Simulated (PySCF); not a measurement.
Isomers of C3H10OSi, B3LYP-D3(BJ)/def2-TZVP minima; one conformer of each, the lowest of an xTB search, which can miss the lowest at this level.

A: CO[SiH](C)C

B: C[Si](C)(C)O

The values were computed with PySCF for 6-31G* rows. 

### Question
Order them by electronic energy (lowest first) at the level MP2/6-31G*.

### Answer
B (0.00 kcal/mol), A (19.58 kcal/mol)
